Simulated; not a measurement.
Reactions of FH₆NOSi₂, SMILES `N[SiH](O)[SiH2]F`.

Computed with an electronic-structure code on PBE0-D4/def2-TZVP structures; ΔE is electronic, products minus reactants. CBS: MP2 limit from def2 TZ/QZ plus the TZ coupled-cluster correction, frozen cores. This one scheme is used for every species. DFT in def2-TZVPP. Elements past krypton have def2 core potentials. For Ge, Sb outer-core shells are correlated without core-valence functions, which leaves a few kJ/mol of doubt a bond. Scalar relativity is left out up to krypton. One conformer a species, not always the lowest.

```csv
reaction,CCSD/CBS(def2) (kcal/mol),ωB97M-V (kcal/mol),HF/CBS(def2) (kcal/mol)
`N[SiH](O)[SiH2]F` + `CC(N)=O` → `NC(=O)[SiH2]F` + `C[SiH](N)O`,-7.7,-8.7,-6.6
`N[SiH](O)[SiH2]F` + `[CH3][Al]([NH2])[Cl]` → `[CH3][Al]([NH2])[SiH2]F` + `N[SiH](O)Cl`,11.0,11.1,11.1
`N[SiH](O)[SiH2]F` + BH₃ → `B[SiH](N)[SiH2]F` + H₂O,27.7,28.6,33.1
`N[SiH](O)[SiH2]F` + `C[SiH](O)[GeH2][OH]` → `C[SiH2][SiH](N)O` + `[OH][GeH2][SiH](O)F`,-5.5,-5.8,-5.1
`N[SiH](O)[SiH2]F` + `S=[CH][SbH2]` → `F[SiH2]C=S` + `N[SiH](O)[SbH2]`,-16.4,-16.7,-16.6
`N[SiH](O)[SiH2]F` + `NCN[SiH2]N` → `NC[SiH2]F` + `N[SiH2]N[SiH](N)O`,-38.5,-39.2,-38.0
`N[SiH](O)[SiH2]F` + `FC(F)(F)[SiH3]` → `O[SiH](F)[SiH2]F` + `NC(F)(F)[SiH3]`,-19.0,-17.1,-18.6
`N[SiH](O)[SiH2]F` + `N[SiH2]N` → `N[SiH2]N[SiH](N)O` + `F[SiH3]`,-26.4,-27.1,-27.6
`N[SiH](O)[SiH2]F` + H₂ → `O[SiH2][SiH2]F` + NH₃,9.9,11.5,6.2
`N[SiH](O)[SiH2]F` → `N[SiH](F)[SiH2]O`,-1.2,-1.2,-1.4
```

(1) Give the CCSD(T)/CBS values in the same order. (Estimate.)

Largest T1 diagnostic: 0.017, for `S=[CH][SbH2]`.

Answers

(1) Computed: -8.0, 10.9, 27.2, -5.6, -16.0, -38.5, -18.8, -26.6, 10.9, -1.2 kcal/mol.

Wall-clock times of runs on species here (2 to 15 atoms): PBE0-D4/def2-TZVPP single point (28 runs), 0.05 to 9 s each on 2 to 4 threads, plus one NVIDIA H100 GPU for 2 of the runs; PBE0-D4/def2-TZVP vibrational analysis (20 runs), 0.15 s to 3.2 min each on 2 to 4 threads. They ran on various AMD EPYC, Arm Neoverse and Intel Xeon processors (where recorded). Some hosts and some GPUs were shared with other jobs. The program was a development build.
